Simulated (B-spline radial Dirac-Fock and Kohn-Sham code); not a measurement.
## Magnetic form factor of the 5f shell of Bk²⁺

System: Bk²⁺, configuration [Rn] 5f9.

Input file task.json (cfg lists n, l and occupation; rrms is the nuclear radius in fm):

```json
{"items": [{
  "Z": 97,
  "q": 2,
  "cfg": [[1, 0, 2], [2, 0, 2], [2, 1, 6], [3, 0, 2], [3, 1, 6], [3, 2, 10], [4, 0, 2], [4, 1, 6], [4, 2, 10], [4, 3, 14], [5, 0, 2], [5, 1, 6], [5, 2, 10], [5, 3, 9], [6, 0, 2], [6, 1, 6]],
  "A": 247,
  "rrms": 5.8153,
  "do": ["scatter"],
  "s": [0.0, 0.03, 0.04, 0.05, 0.06, 0.07, 0.09, 0.11, 0.13, 0.16, 0.19, 0.23, 0.28, 0.34, 0.42, 0.51, 0.62, 0.75, 0.92, 1.12, 1.36, 1.65, 2.01],
  "pz": [0, 0.1, 0.2, 0.3, 0.4, 0.5, 0.6, 0.8, 1.0, 1.2, 1.4, 1.6, 1.8, 2.0, 2.5, 3.0, 4.0, 5.0, 7.0, 10.0, 15.0, 20.0, 30.0, 40.0, 60.0, 100.0],
  "hv_scatter": [2000, 5000, 8047.8, 17479.3, 20000, 30000, 500000, 1000000]
}]}
```

Run with: `python xray_run.py task.json out`

Method: relativistic Hartree-Fock (Dirac-Fock) wave functions, averaged over the configuration. Computed with a radial atomic solver. ⟨j_K⟩ is the integral of the 5f radial density with the spherical Bessel function j_K(4πsr), s = sin θ/λ.

Hund's rules give S = 5/2, L = 5, J = 15/2 for 5f9, so g = 1.333, and the dipole approximation is F = ⟨j0⟩ + C₂⟨j2⟩ with C₂ = (2 − g)/g = 0.500.

```
s (Å⁻¹)     ⟨j0⟩     ⟨j2⟩    ⟨j4⟩    ⟨j6⟩  F (dipole)
      0   1.0000   0.0000  0.0000  0.0000      1.0000
   0.03   0.9882   0.0047  0.0000  0.0000      0.9906
   0.04   0.9792   0.0083  0.0000  0.0000      0.9833
   0.05   0.9678   0.0128  0.0001  0.0000      0.9742
   0.06   0.9540   0.0182  0.0002  0.0000      0.9631
   0.07   0.9381   0.0243  0.0003  0.0000      0.9502
   0.09   0.9003   0.0387  0.0008  0.0000      0.9197
   0.11   0.8558   0.0552  0.0018  0.0000      0.8834
   0.13   0.8060   0.0730  0.0032  0.0001      0.8425
   0.16   0.7246   0.1007  0.0066  0.0004      0.7749
   0.19   0.6391   0.1274  0.0114  0.0009      0.7028
   0.23   0.5256   0.1589  0.0200  0.0021      0.6051
   0.28   0.3937   0.1881  0.0334  0.0048      0.4878
   0.34   0.2596   0.2066  0.0512  0.0099      0.3629
   0.42   0.1278   0.2062  0.0738  0.0192      0.2309
   0.51   0.0376   0.1822  0.0927  0.0312      0.1287
   0.62  -0.0118   0.1372  0.1037  0.0454      0.0568
   0.75  -0.0212   0.0834  0.1010  0.0579      0.0205
   0.92  -0.0042   0.0319  0.0812  0.0645      0.0118
   1.12   0.0162   0.0025  0.0510  0.0600      0.0175
   1.36   0.0242  -0.0040  0.0218  0.0448      0.0221
```

Radial moments of the shell: ⟨r²⟩ = 1.788, ⟨r⁴⟩ = 7.026, ⟨r⁶⟩ = 55.92 in powers of bohr.
